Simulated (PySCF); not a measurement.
Structure and vertical S1–T1 gap

Method used: PySCF, TDA B3LYP/def2-SVP excited states, vertical, gas phase. Geometry: GFN2-xTB.

Each molecule in one low-energy conformer.

Scalar relativity is left out, which matters for the atoms heavier than Zn.

Question: Order by vertical S1–T1 gap, lowest first.
A. C[Se]c1cccc(-c2ccccn2)n1
B. c1ccc(-c2ncccn2)nc1
C. N#Cc1ccnc(-c2ccccn2)c1

Answer: B (0.32 eV), A (0.54 eV), C (0.70 eV).

All values:
```
                molecule               change  S1 (eV)      S1 from  f(S1)  T1 (eV)    T1 from  S1 − T1 (eV)  S0–T1 spin-orbit coupling (cm⁻¹)  S1–T1 spin-orbit coupling (cm⁻¹)
  N#Cc1ccnc(-c2ccccn2)c1     H replaced by CN     4.01  HOMO−1→LUMO  0.002     3.32  HOMO→LUMO          0.70                              0.04                              6.40
C[Se]c1cccc(-c2ccccn2)n1  H replaced by SeCH3     3.52    HOMO→LUMO  0.052     2.97  HOMO→LUMO          0.54                              0.74                              0.29
     c1ccc(-c2ncccn2)nc1     CH replaced by N     3.62    HOMO→LUMO  0.000     3.29  HOMO→LUMO          0.32                              8.63                              0.20
```

Timing: 3 timed runs behind this (inputs of 19 to 24 atoms) took 55 s to 2 min of wall time each, on one thread of Arm Neoverse V2. The hosts were shared with other jobs, which can slow a run.
